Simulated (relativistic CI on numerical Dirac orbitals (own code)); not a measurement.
These numbers are calculated, not measured: Dirac-Coulomb-Breit CI, KLI orbitals optimised for each configuration, model QED (radiative potential, 1s self-energy scaled to tabulated hydrogen-like ionisation energies up to Z = 110 and extrapolated), unscaled Slater integrals (own radial code, finite nucleus).

The strongest absorption lines from the ground level of an ion, among the configurations computed and to levels below about 3130 eV (vacuum wavelength in nm, gf): 0.56367 (1.1), 0.74412 (1.7), 0.74480 (4.3), 0.74691 (4.3), 0.79617 (1.9), 0.79692 (0.52), 0.81261 (0.63), 2.2189 (1.4).

Question: Which ion is it?
A. Og⁸³⁺
B. Rg⁷⁸⁺
C. Rf⁷¹⁺
D. Og⁸⁵⁺

Answer: D. Og⁸⁵⁺ has 33 electrons and the ground level 4s²4p³ ²P°3/2; the strongest line goes to 4s²4p²4d ²D5/2. The pattern of lines fixes the number of electrons, and along that sequence the line energies rise steadily with the charge (about as its square where n changes within one kind of shell, about linearly where n is kept but much faster in heavy ions where fine structure, which grows about as Z⁴, sets the gap, and irregularly where shells cross), which fixes Z. Configurations outside the model, such as inner-shell arrays, can give stronger lines. At this charge energies of transitions that change n are usually good to better than 1 %, and those within a shell (Δn = 0) to a few per cent.

LS names give the leading component of a level, which can be under half, so a name can repeat, a term be missing and a line seem to break the LS rules.

Timing: the calculation behind this took 1.8 s of wall time on one thread (processor not recorded).
